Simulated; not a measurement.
A set of 12 reactions (ligand exchange), with CCSD(T)/CBS values in kJ/mol:

```
                                                                        reaction      ΔE
                         `F[SiH](F)[GeH3]` + `CCN` → `CC[NH][GeH3]` + `F[SiH2]F`     3.3
            `O[Si](O)(F)[SiH2]F` + `C[SiH2]N` → `C[SiH2]N[SiH2]F` + `O[SiH](O)F`  -108.7
            `O[Si](O)(F)[SiH2]F` + `B[SiH2]N` → `B[SiH2]N[SiH2]F` + `O[SiH](O)F`  -100.5
                           `F[CH]([AlH2])[SiH3]` + HI → `[AlH2][I]` + `FC[SiH3]`  -171.3
                `CB[Si]1(N)C=N1` + `O[SiH](O)F` → `CBO[SiH](O)F` + `N[SiH]1C=N1`  -146.0
                         `[SiH3]SS[SiH3]` + `C=NCO` → `C=NCO[SiH3]` + `[SiH3]SS`   -27.9
                               `C[O][GaH][CH3]` + H₂S → `[CH3][GaH][SH]` + CH₃OH   -37.0
                  `F[SiH](F)[GeH3]` + `CC(=O)O` → `CC(=O)[O][GeH3]` + `F[SiH2]F`   -29.2
            `C[O][GeH2][AlH2]` + `[AlH2][SH]` → `[AlH2][S][AlH2]` + `C[O][GeH3]`  -105.7
                           `CO[SiH2]OC(C)=O` + `CCO` → `CCO[SiH2]OC` + `CC(=O)O`   -14.1
                             `C=CB[SiH2][SiH3]` + H₂S → `[SiH3][SiH2]S` + `BC=C`   -62.2
`[SiH3]SS[SiH3]` + `[OH][GeH]([F])[SH]` → `[OH][GeH]([F])[S][SiH3]` + `[SiH3]SS`    -1.5
```

Computed with an electronic-structure code on PBE0-D4/def2-TZVP structures; ΔE is electronic, products minus reactants. CBS: MP2 limit from def2 TZ/QZ plus the TZ coupled-cluster correction, frozen cores. This one scheme is used for every species. Functionals use def2-TZVPP. B3LYP here is the variant with VWN-RPA as its local correlation; programs differ in this. Elements past krypton have def2 core potentials. For Ga, Ge, I outer-core shells are correlated without core-valence functions, which leaves a few kJ/mol of doubt a bond. Scalar relativity is left out up to krypton. One conformer a species, not always the lowest.

(1) Give the mean, mean absolute and largest difference (level minus CCSD(T)/CBS, kJ/mol) for: PBE-D4, r2SCAN-D4, B3LYP-D4, B2PLYP, r2SCAN, PBE0, HF/def2-TZVPP, MP2/def2-TZVPP, SCS-MP2/def2-TZVPP, CCSD/def2-TZVPP, MP2/def2-QZVPP, HF/CBS(def2), MP2/CBS(def2), CCSD/CBS(def2). (An estimate is asked.)

The largest T1 diagnostic in the set is 0.018, for `CB[Si]1(N)C=N1` (customary mark 0.02).

CCSD(T)/CBS is a level of theory with its own doubt, and the functionals carry their triple-zeta basis error, so these figures describe this set and don't rank the functionals.

## Answers

(1) The program gave:
```csv
level,mean,mean absolute,largest
PBE-D4,12.6,13.6,25.7
r2SCAN-D4,3.6,4.3,11.2
B3LYP-D4,3.7,4.9,9.1
B2PLYP,-0.6,2.3,-7.2
r2SCAN,3.4,4.3,10.6
PBE0,6.6,8.4,16.8
HF/def2-TZVPP,-10.7,12.3,-30.6
MP2/def2-TZVPP,-5.2,5.8,-11.3
SCS-MP2/def2-TZVPP,-5.5,6.5,-14.9
CCSD/def2-TZVPP,-1.3,2.9,-6.8
MP2/def2-QZVPP,-5.3,5.7,-10.4
HF/CBS(def2),-11.2,12.6,-32.7
MP2/CBS(def2),-5.1,5.6,-9.4
CCSD/CBS(def2),-1.1,1.6,-5.3
```

Wall-clock times of runs on species here (2 to 16 atoms): PBE-D4/def2-TZVPP single point (39 runs), 0.2 to 5.5 s each on 2 to 4 threads, plus one NVIDIA H100 GPU for 2 of the runs; r2SCAN-D4/def2-TZVPP single point (39 runs), 0.45 to 9.5 s each on 2 to 4 threads, plus one NVIDIA H100 GPU for 2 of the runs; MP2/def2-QZVPP single point (32 runs), 4.1 to 47 s each on 2 to 4 threads, plus one NVIDIA H100 GPU for 3 of the runs; PBE0-D4/def2-TZVP vibrational analysis (30 runs), 2.9 s to 4.1 min each on 2 to 4 threads, plus one NVIDIA H100 GPU for 2 of the runs. They ran on various AMD EPYC, Arm Neoverse and Intel Xeon processors (where recorded). Some hosts and some GPUs were shared, so the times are rough. The program was a development build.
